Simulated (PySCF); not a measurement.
H4F2GaN (SMILES N.[F][GaH][F]), singlet, at a GFN2-xTB geometry (such geometries of metal compounds can be far from the true shape), with bond 6-5 at 2.4 times its length; CASSCF(8,6)/6-31G in PySCF.

The PySCF input:
```python
from pyscf import gto, scf, mcscf
import numpy

mol = gto.M(
    atom='''
Ga    0.08781740   -0.27134753    0.34393349
H     0.84220170   -1.34366563    1.06206363
F     0.32623103    1.38399714    0.86604622
F    -1.52402718   -0.64938773   -0.22841044
N     0.71106185    0.26808500   -1.64981840
H     1.11741951   -1.44339237   -3.34282028
H     1.48756085    0.92707319   -1.64210400
H    -0.12974680    0.78531652   -1.91665494
''',
    basis='6-31g',
    verbose=4,
)

mf = scf.RHF(mol)
mf.kernel()
mc = mcscf.CASSCF(mf, 6, 8)
mc.fix_spin_(ss=0.0)
mc.kernel()
occ = numpy.linalg.eigvalsh(mc.fcisolver.make_rdm1(mc.ci, mc.ncas, mc.nelecas))[::-1]
ss = mc.fcisolver.spin_square(mc.ci, mc.ncas, mc.nelecas)[0]
print('natural occupations', occ.round(4), ' <S^2>', round(ss, 4))
```

### Question
Write the output that PySCF gives for this input, abridged.

### Answer

```
PySCF version 2.14.0

[INPUT] verbose = 4
[INPUT] num. atoms = 8
[INPUT] num. electrons = 60
[INPUT] charge = 0
[INPUT] spin (= nelec alpha-beta = 2S) = 0
[INPUT] symmetry False subgroup None
[INPUT] Mole.unit = angstrom
[INPUT] Symbol           X                Y                Z      unit          X                Y                Z       unit  Magmom
[...]
nuclear repulsion = 310.827905679195
number of shells = 34
number of NR pGTOs = 172
number of NR cGTOs = 62
basis = 6-31g
ecp = {}

******** <class 'pyscf.scf.hf.RHF'> ********
method = RHF
initial guess = minao
damping factor = 0
level_shift factor = 0
DIIS = <class 'pyscf.scf.diis.CDIIS'>
diis_start_cycle = 1
diis_space = 8
diis_damp = 0
SCF conv_tol = 1e-09
SCF conv_tol_grad = None
SCF max_cycles = 50
direct_scf = True
direct_scf_tol = 1e-13
Set gradient conv threshold to 3.16228e-05
Initial guess from minao.
init E= -2177.45001189054
[...]
cycle= 1 E= -2178.2195685119  delta_E= -0.77  |g|= 0.77  |ddm|= 2.38
[...]
cycle= 2 E= -2178.31552624787  delta_E= -0.096  |g|= 0.581  |ddm|= 1.05
[...]
cycle= 3 E= -2178.37430896895  delta_E= -0.0588  |g|= 0.0754  |ddm|= 0.388
[...]
cycle= 4 E= -2178.37701188761  delta_E= -0.0027  |g|= 0.0689  |ddm|= 0.134
[...]
cycle= 5 E= -2178.37847389064  delta_E= -0.00146  |g|= 0.0112  |ddm|= 0.0701
[...]
cycle= 6 E= -2178.37857378258  delta_E= -9.99e-05  |g|= 0.00535  |ddm|= 0.0248
[...]
cycle= 7 E= -2178.3785866962  delta_E= -1.29e-05  |g|= 0.0015  |ddm|= 0.00773
[...]
cycle= 8 E= -2178.37859035916  delta_E= -3.66e-06  |g|= 0.000759  |ddm|= 0.00418
[...]
cycle= 9 E= -2178.37859179758  delta_E= -1.44e-06  |g|= 0.000346  |ddm|= 0.00321
[...]
cycle= 10 E= -2178.37859200795  delta_E= -2.1e-07  |g|= 0.00015  |ddm|= 0.00123
[...]
cycle= 11 E= -2178.37859203991  delta_E= -3.2e-08  |g|= 3.11e-05  |ddm|= 0.000594
[...]
cycle= 12 E= -2178.37859204072  delta_E= -8.11e-10  |g|= 1.62e-05  |ddm|= 8.09e-05
[...]
Extra cycle  E= -2178.3785920408  delta_E= -7.96e-11  |g|= 1.03e-05  |ddm|= 2.17e-05
converged SCF energy = -2178.3785920408

******** <class 'pyscf.mcscf.mc1step.CASSCF'> ********
CAS (4e+4e, 6o), ncore = 26, nvir = 30
max_cycle_macro = 50
max_cycle_micro = 4
conv_tol = 1e-07
conv_tol_grad = None
orbital rotation max_stepsize = 0.02
orbital rotation threshold for CI restart = 0.01
augmented hessian ah_max_cycle = 30
augmented hessian ah_conv_tol = 1e-12
augmented hessian ah_linear dependence = 1e-14
augmented hessian ah_level shift = 1e-08
augmented hessian ah_start_tol = 2.5
[...]
CASCI E = -2178.47605898961  S^2 = 0.0000000
[...]
macro iter  40 (  7 JK    2 micro), CASSCF E = -2178.51198323172  dE = -2.14728570e-05  S^2 = 0.0000000
               |grad[o]|=0.000544  |grad[c]|=0.00331  |ddm|=0.00049  |maxRot[o]|=0.0699
macro iter  41 (  7 JK    2 micro), CASSCF E = -2178.51200286698  dE = -1.96352667e-05  S^2 = 0.0000000
               |grad[o]|=0.000496  |grad[c]|=0.00292  |ddm|=0.000318  |maxRot[o]|=0.0699
macro iter  42 (  7 JK    2 micro), CASSCF E = -2178.51202015937  dE = -1.72923919e-05  S^2 = 0.0000000
               |grad[o]|=0.000447  |grad[c]|=0.00276  |ddm|=0.00025  |maxRot[o]|=0.0699
macro iter  43 (  7 JK    2 micro), CASSCF E = -2178.51203541182  dE = -1.52524485e-05  S^2 = 0.0000000
               |grad[o]|=0.000501  |grad[c]|=0.00222  |ddm|=0.000468  |maxRot[o]|=0.0699
macro iter  44 (  7 JK    2 micro), CASSCF E = -2178.51204770239  dE = -1.22905690e-05  S^2 = 0.0000000
               |grad[o]|=0.000406  |grad[c]|=0.0026  |ddm|=0.000616  |maxRot[o]|=0.0699
macro iter  45 (  7 JK    2 micro), CASSCF E = -2178.51205793574  dE = -1.02333493e-05  S^2 = 0.0000000
               |grad[o]|=0.000473  |grad[c]|=0.00267  |ddm|=0.00107  |maxRot[o]|=0.0698
macro iter  46 (  6 JK    1 micro), CASSCF E = -2178.51206347383  dE = -5.53809014e-06  S^2 = 0.0000000
               |grad[o]|=0.000357  |grad[c]|=0.00337  |ddm|=0.000842  |maxRot[o]|=0.0595
macro iter  47 (  7 JK    2 micro), CASSCF E = -2178.51207063968  dE = -7.16584827e-06  S^2 = 0.0000000
               |grad[o]|=0.00076  |grad[c]|=0.00647  |ddm|=0.0016  |maxRot[o]|=0.0697
macro iter  48 (  4 JK    1 micro), CASSCF E = -2178.51207127371  dE = -6.34033313e-07  S^2 = 0.0000000
               |grad[o]|=0.000316  |grad[c]|=0.000665  |ddm|=0.000158  |maxRot[o]|= 0.02
macro iter  49 (  7 JK    2 micro), CASSCF E = -2178.51207453489  dE = -3.26118288e-06  S^2 = 0.0000000
               |grad[o]|=0.00106  |grad[c]|=0.00498  |ddm|=0.000102  |maxRot[o]|=0.0588
macro iter  50 (  5 JK    1 micro), CASSCF E = -2178.51207489486  dE = -3.59965270e-07  S^2 = 0.0000000
               |grad[o]|=0.00037  |grad[c]|=0.000217  |ddm|=0.000139  |maxRot[o]|=0.00681
1-step CASSCF not converged,  50 macro (547 JK 129 micro) steps
CASSCF canonicalization
Density matrix diagonal elements [1.99957776 1.97432239 1.98327795 1.47881811 0.54694261 0.01706118]
CASSCF energy = -2178.51207489486
CASCI E = -2178.51207489486  E(CI) = -15.7262493814851  S^2 = 0.0000000
natural occupations [1.9998 1.9997 1.9842 1.4588 0.5416 0.0158]  <S^2> 0.0
```

The run did not converge; its last values are not results.
